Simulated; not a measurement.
Reactions of C$_{2}$H$_{6}$ClFSi (`FC([SiH3])CCl`).

Computed with an electronic-structure code on PBE0-D4/def2-TZVP structures; ΔE is electronic, products minus reactants. CCSD(T)/CBS adds triple-zeta CCSD(T) − MP2 to the extrapolated MP2 energy (def2 sets, frozen cores). This one scheme is used for every species, atoms too. Functionals use def2-TZVPP. B3LYP here is the variant with VWN-RPA as its local correlation; programs differ in this. No spin–orbit coupling; open shells (•) take unrestricted orbitals. Spin–orbit coupling would lower the free atoms: a little for C, Cl, F, Si. For Br, Mg outer-core shells are correlated without core-valence functions, so the limit isn't a true one: a few kJ/mol of doubt a bond, and 10 to 20 or more in all where bonds break to atoms. Scalar relativity is left out up to krypton. One conformer a species, not always the lowest.

| reaction | B3LYP-D4 (kcal/mol) | HF/CBS(def2) (kcal/mol) | CCSD(T)/CBS(def2) (kcal/mol) |
| --- | --- | --- | --- |
| `FC([SiH3])CCl` + `C[O][Mg][OH]` → `C[O][Mg][O][SiH3]` + `FCCCl` | -34.5 | -43.2 | -36.0 |
| `FC([SiH3])CCl` + H₂ → `CC(F)[SiH3]` + HCl | -20.0 | -24.6 | -20.4 |
| `FC([SiH3])CCl` → 2 C• + Cl• + F• + 6 H• + Si• | 900.1 | 665.4 | 902.9 |
| `FC([SiH3])CCl` + HBr → `ClCBr` + `FC[SiH3]` | 8.7 | 8.9 | 9.6 |
| `FC([SiH3])CCl` + `[SiH3][SiH3]` → `[SiH3][SiH2]CCl` + `FC[SiH3]` | -3.6 | -3.4 | -3.5 |
| `FC([SiH3])CCl` + `C[O][Al]([OH])[OH]` → `C[O][Al]([OH])[O][SiH3]` + `FCCCl` | -31.8 | -40.2 | -31.8 |
| `FC([SiH3])CCl` + H₂ → `FCCCl` + SiH₄ | -10.9 | -18.7 | -10.9 |
| `FC([SiH3])CCl` + HBr → `FC([SiH3])CBr` + HCl | -2.1 | -1.3 | -2.5 |

Largest T1 diagnostic: 0.013, for `[SiH3][SiH3]`.

Wall times of runs on species here (2 to 13 atoms): PBE0-D4/def2-TZVPP single point (16 runs), 0.05 to 6.5 s each on 2 to 4 threads, plus one NVIDIA H100 GPU for one of the runs; PBE0-D4/def2-TZVP vibrational analysis (12 runs), 0.15 s to 3.2 min each on 2 to 4 threads, plus one NVIDIA H100 GPU for one of the runs. They ran on various AMD EPYC and Arm Neoverse processors (where recorded). Some hosts and some GPUs were shared, so the times are rough. The program was a development build.
